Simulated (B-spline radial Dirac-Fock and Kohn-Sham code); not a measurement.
# Fm⁷⁰⁺: K-LL lines in intermediate coupling

System: fermium as Fm⁷⁰⁺, 1s2 2s2 2p6 3s2 3p6 3d10 4s2.

Input of the calculation (task.json; shells as n, l, electrons):

```json
{"items": [{
  "Z": 100,
  "q": 70,
  "cfg": [[1, 0, 2], [2, 0, 2], [2, 1, 6], [3, 0, 2], [3, 1, 6], [3, 2, 10], [4, 0, 2]],
  "A": 257,
  "rrms": 5.8852,
  "do": ["binding", "quiet", "double"]
}]}
```

Command: `python xray_run.py task.json out`

These are calculated numbers from a radial finite-basis atomic code; the model is Dirac-Fock energy differences between relaxed states, corrected for Breit and QED terms. The two-hole levels come from diagonalising the Coulomb interaction among the jj configurations; intensities are independent-particle Coulomb rates. Kinetic energies are from the vacuum level. The model has no electron correlation. The rates lack the Breit term, which in heavy atoms raises K-L1L1 and K-L1L2. Labels follow the leading weight; the literature often keeps the label of the LS limit.

| kinetic energy (eV) | J | leading jj holes (weight) | leading LS term (weight) | intensity (%) |
| --- | --- | --- | --- | --- |
| 81653.9 | 0 | L1L1 (1.00) | ¹S0 (1.00) | 17.9 |
| 82572.4 | 1 | L1L2 (1.00) | ³P1 (0.65) | 26.6 |
| 82632.7 | 0 | L1L2 (1.00) | ³P0 (1.00) | 5.3 |
| 83369.8 | 0 | L2L2 (1.00) | ³P0 (0.66) | 2.2 |
| 88374.7 | 1 | L1L3 (1.00) | ¹P1 (0.65) | 9.6 |
| 88498.3 | 2 | L1L3 (1.00) | ³P2 (1.00) | 3.2 |
| 89286.3 | 2 | L2L3 (1.00) | ¹D2 (0.67) | 27.3 |
| 89321.0 | 1 | L2L3 (1.00) | ³P1 (1.00) | 0.3 |
| 95083.1 | 0 | L3L3 (1.00) | ¹S0 (0.66) | 0.6 |
| 95156.2 | 2 | L3L3 (1.00) | ³P2 (0.67) | 7.0 |

The strongest line, by its leading LS label ¹D2, lies at 89286.3 eV. The mean weight of the leading component is 1.00 in jj and 0.80 in LS coupling, so jj labels describe these levels better.
